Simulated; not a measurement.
Values are calculated unless marked as measured or tabulated.
Sb3+, 48 electrons, occupied as [Ar] 3d10 4s2 4p5 4d10 5s2 4f1 (not the ground configuration). Level of theory: Dirac Kohn-Sham, PBEsol, spin-unpolarised, spherical densities, point nucleus; open shells fill j = l - 1/2 first (a radial shooting solver on a logarithmic mesh with Libxc functionals).

X-ray form factor f0, the Fourier transform of the density (f0(0) = 48):

| sin(theta)/lambda (1/angstrom) | f0 (electrons) |
|---|---|
| 0.05 | 47.331 |
| 0.1 | 45.584 |
| 0.15 | 43.236 |
| 0.2 | 40.625 |
| 0.25 | 37.951 |
| 0.3 | 35.344 |
| 0.4 | 30.620 |
| 0.5 | 26.728 |
| 0.6 | 23.662 |
| 0.8 | 19.465 |
| 1 | 16.693 |
| 1.25 | 13.855 |
| 1.5 | 11.318 |
| 2 | 7.653 |

Timing: the calculation behind this took 0.13 s on one thread (processor not recorded).
